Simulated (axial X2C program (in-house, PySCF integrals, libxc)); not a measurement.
**How long does BeAt take?**

A bond scan computed with an in-house relativistic program for diatomic molecules. Basis: At dyall-cv3z [12s14p10d5f1g], Be dyall-cv3z [8s8p3d1f] (cores contracted in-house).

Input:
```json
{
 "zs": [
  85,
  4
 ],
 "q": 0,
 "bas": [
  "dyall-cv3z",
  "dyall-cv3z"
 ],
 "levels": [
  "PBE0",
  "HF",
  "r2SCAN0",
  "LDA",
  "TPSSh"
 ],
 "cc": true,
 "r0": 2.49,
 "thr": -2.0,
 "nmax": 140
}
```
```bash
python so2c.py task.json out
```

Keys: zs atomic numbers; q charge; bas basis sets; levels methods; cc coupled cluster on or off; r0 starting distance in Å; thr threshold in hartree for freezing inner shells (an s shell follows its p shell); nmax most natural virtual spinors. HF also brings MP2.

Hardware: 2 threads of Arm Neoverse V1, on a shared host.

Wall time of one point of each curve, integrals apart:

```csv
Hamiltonian,level,points,seconds a point
spin-free,PBE0,12,0.48
spin-free,HF,12,0.29
spin-free,"CCSD(T) (19 electrons, 140 virtuals)",7,33
spin-free,r2SCAN0,12,0.87
spin-free,LDA,12,0.26
spin-free,TPSSh,12,0.85
2c,PBE0,12,0.64
2c,HF,12,0.58
2c,"CCSD(T) (19 electrons, 140 virtuals)",7,34
2c,r2SCAN0,12,1.1
2c,LDA,12,0.28
2c,TPSSh,12,1
```

The rest:

Search with its distance optimisation 28 s, atoms 69 s, whole task 640 s. Coupled cluster runs on the points near the minimum only. The program drops outer points, and coupled cluster, when its time limit (not in the input) nears; MP2, further determinants and curves that did not converge are not in the table.
